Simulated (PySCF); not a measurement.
CH$_{4}$BCl$_{3}$O, singlet, geometry from GFN2-xTB.

Here is a job for PySCF.
```python
from pyscf import gto, scf, dft, solvent

mol = gto.M(
    atom='''
B     0.09412749   -0.11058458    0.20944811
Cl   -0.20603930    1.57745301    0.83275857
Cl    1.68616030   -0.80274817    0.72265436
Cl   -1.31336422   -1.21535812    0.32849034
C    -0.71094612    0.71006369   -2.17658330
O     0.34024826    0.08285766   -1.42654559
H    -0.90307492    1.71967135   -1.81197478
H    -1.60065792    0.09884010   -2.03650244
H    -0.42683326    0.72193973   -3.22723329
H     1.16875368    0.58033379   -1.52602104
''',
    basis='6-31g',
    verbose=3,
)

mf = dft.RKS(mol)
mf.xc = 'm062x'
mf = mf.PCM()
mf.with_solvent.method = 'IEF-PCM'
mf.with_solvent.eps = 32.613
mf.with_solvent.vdw_scale = 1.1
mf.kernel()
```

### Question
Give the HOMO energy at the level M062X/6-31G, IEF-PCM(methanol) run with PySCF.

### Answer
-9.88 eV

### Question
Predict the nuclear repulsion energy from M062X/6-31G, IEF-PCM(methanol).

### Answer
444.8402 Eh

### Question
Predict the total energy from M062X/6-31G, IEF-PCM(methanol).

### Answer
-3042.144022 Ry

### Question
What dipole moment does M062X/6-31G, IEF-PCM(methanol) give?

### Answer
7.69 D

### Question
Estimate the Mulliken (on the basis functions themselves) charges in atom order that M062X/6-31G, IEF-PCM(methanol) returns for this input.

### Answer
B1 -0.08, Cl2 -0.09, Cl3 -0.10, Cl4 -0.08, C5 -0.23, O6 -0.63, H7 0.22, H8 0.23, H9 0.24, H10 0.52
